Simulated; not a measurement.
Pa80+, configuration [Ne] 3s1.

Method: Dirac Kohn-Sham, BLYP, spin-unpolarised, spherical densities, point nucleus; computed with a radial shooting solver on a logarithmic mesh with Libxc functionals.

Energy parts (hartree):
| part | energy |
|---|---|
| total | -18165.9425 |
| kinetic | 23480.3087 |
| electron-nucleus | -42616.4929 |
| Hartree | 1161.1456 |
| exchange-correlation | -190.9040 |

Orbitals (lengths in bohr, moments of r in powers of bohr; <r^-3> diverges for s and p1/2; r(90%) holds 90 % of the orbital's charge):
1s1/2: occ. 2; eigenvalue (hartree) -4445.218; r(90%) 0.0256; <1/r> 120.8; <r^4> 2.060e-07; small-component weight 1.25e-01
2s1/2: occ. 2; eigenvalue (hartree) -1053.318; r(90%) 0.0894; <1/r> 30.87; <r^4> 0.00002644; small-component weight 3.00e-02
2p1/2: occ. 2; eigenvalue (hartree) -1029.920; r(90%) 0.0774; <1/r> 30.68; <r^4> 0.00001503; small-component weight 2.99e-02
2p3/2: occ. 4; eigenvalue (hartree) -892.3277; r(90%) 0.0901; <r^-3> 35190; <1/r> 22.85; <r^4> 0.00002729; small-component weight 2.56e-02
3s1/2: occ. 1; eigenvalue (hartree) -433.4942; r(90%) 0.202; <1/r> 12.28; <r^4> 0.0007086; small-component weight 1.20e-02

The highest occupied level is 3s1/2 at -11796.0 eV. The density falls to 0.001 e/bohr^3 at r = 0.40 bohr. Summed over all electrons, <r^2> = 0.05049 bohr^2, which gives a Langevin (diamagnetic) susceptibility term of -0.04 x 10^-6 cm^3/mol.

The calculation behind this took 0.06 s of wall time on one thread (processor not recorded).
